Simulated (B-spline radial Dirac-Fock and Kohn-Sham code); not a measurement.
Satellites and hypersatellites of the K lines of Cm³⁺

System: Cm³⁺, [Rn] 5f7, inside a Watson sphere of charge -3 and radius 2.2 Å (a model of the Madelung potential; inside it an electron's potential energy is raised by 19.6 eV).

The run's input, task.json:

```json
{"items": [{
  "Z": 96,
  "q": 3,
  "cfg": [[1, 0, 2], [2, 0, 2], [2, 1, 6], [3, 0, 2], [3, 1, 6], [3, 2, 10], [4, 0, 2], [4, 1, 6], [4, 2, 10], [4, 3, 14], [5, 0, 2], [5, 1, 6], [5, 2, 10], [5, 3, 7], [6, 0, 2], [6, 1, 6]],
  "A": 247,
  "rrms": 5.8153,
  "watson": [-3, 2.2],
  "do": ["binding", "quiet", "double"]
}]}
```

Run with: `python xray_run.py task.json out`

The computed values come from an atomic code on a B-spline grid: Dirac-Fock ΔSCF + Breit + QED. Each two-hole energy is an average over J within one jj subconfiguration, not an observable level; in light atoms, where LS coupling holds, the j-resolved values are not observed lines, and for a K spectator the Kα1 hypersatellite is nearly forbidden. Electron correlation is not included.

Lines without a spectator: Kα2 (K-L2) 104577.5 eV, Kα1 (K-L3) 109259.9 eV, Kβ3 (K-M2) 122282.9 eV, Kβ1 (K-M3) 123382.9 eV. Shifts in eV with one spectator hole (a dash: not computed, or left out as unreliable):

```
spectator hole      Kα2      Kα1      Kβ3      Kβ1
        K (1s)  +1515.5  +1726.4  +1992.4  +2043.5
    L2 (2p1/2)   +219.7   +325.5        –   +547.9
    L3 (2p3/2)   +114.6   +144.9   +323.2        –
    M2 (3p1/2)        –    +57.1    +94.0   +113.2
    M3 (3p3/2)   +19.97        –    +62.2    +66.4
    M4 (3d3/2)    +5.47    +3.56        –        –
    M5 (3d5/2)    -1.04    +5.15        –        –
```
